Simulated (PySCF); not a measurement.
Vertical excitations of a molecule C3H6N2Si from TDA-PBE0/def2-SVPD (PySCF), as energy in eV (oscillator strength): 4.37 (0.001), 6.64 (0.017), 7.04 (0.080), 7.09 (0.041), 7.13 (0.029), 7.24 (0.002), 7.43 (0.184), 7.55 (0.003), 7.61 (0.058), 7.64 (0.149). Lowest triplet (TDA): 3.70 eV. Geometry optimised at ωB97X-D3(BJ)/def2-SVP. The values are those of a single conformer.

**Question.** Pick the molecule that these values belong to.
(A) N#CC/N=C/[SiH3]
(B) C[SiH2]/N=C/C#N
(C) N#CC/C=N/[SiH3]
(D) N[Si@H]1C=CC=N1

**Answer.** C, N#CC/C=N/[SiH3]
